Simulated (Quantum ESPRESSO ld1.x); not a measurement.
Values are calculated unless marked as measured or tabulated.
Pb+, 81 electrons, occupied as [Hg] 6p1. Level of theory: Dirac Kohn-Sham, PBE, spin-unpolarised, spherical densities, point nucleus; open shells fill j = l - 1/2 first (ld1.x of Quantum ESPRESSO 7.5).

Spin-orbit splittings of the eigenvalues, e(l+1/2) - e(l-1/2), with zeta = 2 splitting/(2l+1) and mean radii in bohr:

| shell | occ. | splitting (eV) | zeta (eV) | <r> j=l-1/2 | <r> j=l+1/2 |
|---|---|---|---|---|---|
| 2p | 6 | 2190 | 1460 | 0.05487 | 0.06380 |
| 3p | 6 | 488.6 | 325.8 | 0.1644 | 0.1807 |
| 3d | 10 | 104.0 | 41.58 | 0.1570 | 0.1619 |
| 4p | 6 | 119.6 | 79.74 | 0.3853 | 0.4198 |
| 4d | 10 | 22.32 | 8.927 | 0.4246 | 0.4356 |
| 4f | 14 | 5.031 | 1.437 | 0.4508 | 0.4571 |
| 5p | 6 | 22.34 | 14.89 | 0.9130 | 1.005 |
| 5d | 10 | 2.588 | 1.035 | 1.275 | 1.323 |
| 6p | 1 | 1.817 | 1.211 | 2.786 | 3.138 |

Cost: the run behind this needed 0.9 s of wall time on one thread (processor not recorded).
